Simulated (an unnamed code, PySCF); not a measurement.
C3H9ClSi2, SMILES C/C=C(/[SiH3])[SiH2]Cl. Atoms are numbered in the order given.

```xyz
15

C      2.4148    -0.8693    -0.0064
C      1.0536    -1.4011    -0.3005
C     -0.0855    -0.6949    -0.4674
Si    -1.6956    -1.5943    -0.7996
Si    -0.1245     1.1690    -0.3832
Cl     0.4251     1.8501     1.5048
H      2.7893    -1.2952     0.9396
H      2.4461     0.2251     0.0844
H      3.1256    -1.1824    -0.7893
H      1.0081    -2.4989    -0.3772
H     -2.2913    -1.1593    -2.1020
H     -1.4383    -3.0670    -0.8453
H     -2.6991    -1.2969     0.2693
H      0.8075     1.8053    -1.3585
H     -1.5140     1.6436    -0.6387
```
Charge 0, spin multiplicity 1.

The structure is a stationary point at PBE0-D3(BJ)/def2-SVP. The structure was generated by enumeration; whether it is a known compound was not checked. The values are those of a single conformer.

Two levels are set side by side: PBE-D3(BJ)/def2-SVP (unnamed code) and PBE0-D3(BJ)/def2-SVP (unnamed code). Each level has its own optimised geometry; the coordinates shown are those of the second. Frequencies come from the Hessian of PySCF at each geometry. Differences are taken from unrounded values.

| quantity | PBE0-D3(BJ) | PBE-D3(BJ) | PBE-D3(BJ) minus PBE0-D3(BJ) |
|---|---|---|---|
| mean bond length (Å) | 1.467 | 1.477 | 0.010 |
| bond C1–C2 (Å) | 1.491 | 1.497 | 0.006 |
| bond C2–C3 (Å) | 1.351 | 1.362 | 0.011 |
| bond C3–Si4 (Å) | 1.874 | 1.884 | 0.010 |
| bond C3–Si5 (Å) | 1.866 | 1.877 | 0.011 |
| bond Si5–Cl6 (Å) | 2.081 | 2.096 | 0.015 |
| bond C1–H7 (Å) | 1.103 | 1.112 | 0.009 |
| bond C1–H8 (Å) | 1.099 | 1.107 | 0.008 |
| bond C1–H9 (Å) | 1.103 | 1.112 | 0.009 |
| bond C2–H10 (Å) | 1.101 | 1.110 | 0.008 |
| bond Si4–H11 (Å) | 1.497 | 1.507 | 0.010 |
| bond Si4–H12 (Å) | 1.496 | 1.506 | 0.011 |
| bond Si4–H13 (Å) | 1.496 | 1.506 | 0.010 |
| bond Si5–H14 (Å) | 1.492 | 1.503 | 0.012 |
| bond Si5–H15 (Å) | 1.490 | 1.502 | 0.011 |
| highest harmonic wavenumber (cm⁻¹) | 3172 | 3079 | -92 |
| mean harmonic wavenumber (cm⁻¹) | 1179 | 1140 | -40 |
| zero-point energy (kcal/mol) | 65.75 | 63.53 | -2.21 |

Exact exchange shortens and stiffens bonds; PBE has none. Differences between two approximate levels are no errors against the true value.
